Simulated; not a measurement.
Reactions of `[NH]=[V]([OH])([OH])[F]`.

Computed with an electronic-structure code on PBE0-D4/def2-TZVP structures; ΔE is electronic, products minus reactants. CCSD(T)/CBS is the MP2 limit (def2-TZVPP, def2-QZVPP) plus CCSD(T) − MP2 in def2-TZVPP, frozen cores. This one scheme is used for every species. Functionals use def2-TZVPP. For V outer-core shells are correlated without core-valence functions, which leaves a few kJ/mol of doubt a bond. Scalar relativity is left out up to krypton. One conformer a species, not always the lowest.

| reaction | r2SCAN-D4 (kJ/mol) | CCSD/CBS(def2) (kJ/mol) |
| --- | --- | --- |
| `[NH]=[V]([OH])([OH])[F]` + NH₃ → `[NH]=[V]([NH2])([OH])[OH]` + H–F | 89 | 69 |
| `[NH]=[V]([OH])([OH])[F]` + NH₃ → `[NH]=[V]([NH2])([OH])[F]` + H₂O | 44 | 33 |
| `[NH]=[V]([OH])([OH])[F]` + H₂O → `[NH]=[V]([OH])([OH])[OH]` + H–F | 51 | 42 |
| `[NH]=[V]([OH])([OH])[F]` + CH₄ → `[CH3][V](=[NH])([OH])[F]` + H₂O | 156 | 124 |

Question: Give the CCSD(T)/CBS values in the same order. (Best estimate.)

Answer: The calculation gave: 67, 33, 41, 135 kJ/mol.

Largest T1 diagnostic: 0.031, for `[CH3][V](=[NH])([OH])[F]`, so its coupled-cluster energy is less sure.

Wall times of runs on species here (2 to 10 atoms): PBE0-D4/def2-TZVPP single point (9 runs), 0.15 to 7 s each; PBE0-D4/def2-TZVP vibrational analysis (8 runs), 0.8 s to 7.5 min each. They ran on 2 to 4 threads of various AMD EPYC, Arm Neoverse and Intel Xeon processors (where recorded). Some hosts were shared with other jobs. The program was a development build.
